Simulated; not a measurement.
Reactions of BFGeH5NO, SMILES `NB(F)[O][GeH3]`.

Gas-phase electronic energies from the program, PBE0-D4/def2-TZVP geometries. CCSD(T)/CBS is the MP2 limit (def2-TZVPP, def2-QZVPP) plus CCSD(T) − MP2 in def2-TZVPP, frozen cores. This one scheme is used for every species. Double bonds are as drawn, so ΔE can hold a change between cis and trans. Elements past krypton have def2 core potentials. For Ga, Ge, Sn outer-core shells are correlated without core-valence functions, which leaves a few kJ/mol of doubt a bond. Scalar relativity is left out up to krypton. One conformer a species, not always the lowest.

**Question.** Order these by ΔE at CCSD(T)/CBS, lowest first. (An estimate is asked.)
A. `NB(F)[O][GeH3]` + `CC/C=C/[SiH3]` → `NB(F)/C=C/[SiH3]` + `CC[O][GeH3]`
B. `NB(F)[O][GeH3]` + `CC(C)[O][GeH2][F]` → `[F][GeH2][O][GeH3]` + `CC(C)OB(N)F`
C. `NB(F)[O][GeH3]` + `C=C[SiH2]S` → `C=C[SiH2][S][GeH3]` + `NB(O)F`
D. `NB(F)[O][GeH3]` + `[CH3][SnH2][SiH2]N` → `[CH3][SnH2][B](N)F` + `N[SiH2][O][GeH3]`
E. `NB(F)[O][GeH3]` + `BC=C` → `NBF` + `BC(=C)[O][GeH3]`
F. `NB(F)[O][GeH3]` + `C[SiH2]C(F)F` → `F[CH](F)[GeH3]` + `C[SiH2]OB(N)F`
G. `NB(F)[O][GeH3]` + H₂S → `NB(F)S` + `[OH][GeH3]`
H. `NB(F)[O][GeH3]` + `C[SiH2][GaH][Cl]` → `[Cl][GaH][GeH3]` + `C[SiH2]OB(N)F`

**Answer.** H (-0.97 eV), F (-0.62 eV), C (-0.18 eV), B (-0.02 eV), D (+0.31 eV), G (+0.76 eV), A (+1.72 eV), E (+1.90 eV).

Largest T1 diagnostic: 0.013, for `BC(=C)[O][GeH3]`.

Wall times of runs on species here: CCSD(T)/def2-TZVPP single point (24 runs), 0.3 s to 20 min each. They ran on 2 to 4 threads of various AMD EPYC, Arm Neoverse and Intel Xeon processors (where recorded), plus one NVIDIA H100 GPU for 5 of the runs. Some shared hosts and GPUs; development build.
